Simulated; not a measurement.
The same redistribution along the group F, Cl, Br.

Gas-phase electronic energies from the program, PBE0-D4/def2-TZVP geometries. CCSD(T)/CBS adds triple-zeta CCSD(T) − MP2 to the extrapolated MP2 energy (def2 sets, frozen cores). This one scheme is used for every species. DFT in def2-TZVPP. B3LYP here is the variant with VWN-RPA as its local correlation; programs differ in this. Elements past krypton have def2 core potentials. For Br, Cd outer-core shells are correlated without core-valence functions, which leaves a few kJ/mol of doubt a bond. Scalar relativity is left out up to krypton. One conformer a species, not always the lowest.

```
                                                       reaction  CCSD(T)/CBS(def2) (kJ/mol)
  `CN(C)[Si]F` + `[CH3][Cd][SH]` → `C[Si]F` + `C[N](C)[Cd][SH]`                           ?
`CN(C)[Si]Cl` + `[CH3][Cd][SH]` → `C[Si]Cl` + `C[N](C)[Cd][SH]`                         141
`CN(C)[Si]Br` + `[CH3][Cd][SH]` → `C[Si]Br` + `C[N](C)[Cd][SH]`                         141
```

(1) Fill in the missing values. (Best estimate.)

Largest T1 diagnostic: 0.014, for `C[N](C)[Cd][SH]`.

Answers

(1) The program gave: `CN(C)[Si]F` + `[CH3][Cd][SH]` → `C[Si]F` + `C[N](C)[Cd][SH]`: +145.6 kJ/mol.

Wall-clock times of runs on species here: PBE0-D4/def2-TZVP vibrational analysis (7 runs), 31 s to 3.2 min each. They ran on 2 to 4 threads of various AMD EPYC and Arm Neoverse processors (where recorded). Some shared hosts; development build.
